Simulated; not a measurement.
Valence configurations of Rn2+. All-electron calculation, scalar-relativistic Kohn-Sham, SCAN, spin-polarised, spherical densities, finite nucleus; open shells are filled with parallel spins first (spin-orbit coupling, left out, can overturn this in heavy ions); meta-GGA in the generalised Kohn-Sham scheme; Fermi nuclear charge, rms radius 5.6915 fm. Program: a radial shooting solver on a logarithmic mesh with Libxc functionals. Energies are relative to [Hg] 6p4; eigenvalues in eV for spin up.

| valence | E (eV) | moment (Bohr magnetons) | e(4f) | e(5d) | e(6p) | e(6s) |
|---|---|---|---|---|---|---|
| [Hg] 6p4 | 0.000 | 2 | -238.83 | -67.015 | -26.168 | -41.953 |
| [Xe] 4f14 5d10 6s1.5 6p4.5 | 8.017 | 2 | -239.74 | -67.836 | -26.528 | -42.499 |
| [Xe] 4f14 5d10 6s1 6p5 | 16.046 | 2 | -240.65 | -68.678 | -26.917 | -43.077 |
| [Xe] 4f14 5d9.5 6s2 6p4.5 | 21.692 | 2 | -242.59 | -69.864 | -26.788 | -43.043 |
| [Xe] 4f14 5d10 6p6 | 33.394 | 0 | -242.42 | -70.263 | -26.740 | - |
| [Xe] 4f14 5d9 6s2 6p5 | 43.971 | 2 | -246.32 | -72.669 | -27.373 | -44.083 |
| [Xe] 4f14 5d9 6s1 6p6 | 60.784 | 2 | -248.10 | -74.293 | -28.119 | -45.206 |
| [Xe] 4f14 5d8 6s2 6p6 | 90.345 | 2 | -253.76 | -78.230 | -28.515 | -46.086 |
| [Xe] 4f13.5 5d10 6s2 6p4.5 | 109.77 | 2 | -250.74 | -70.877 | -26.883 | -43.231 |
| [Xe] 4f13 5d10 6s2 6p5 | 224.43 | 2 | -262.76 | -74.755 | -27.566 | -44.471 |

NIST lists [Hg] 6p4 as the ground configuration; this level of theory agrees among the configurations tried. The energies are those of spherical high-spin densities, not of single terms.

Timing: 10 timed runs behind this took 0.26 to 0.43 s of wall time each (median 0.34 s), on one thread (processor not recorded).
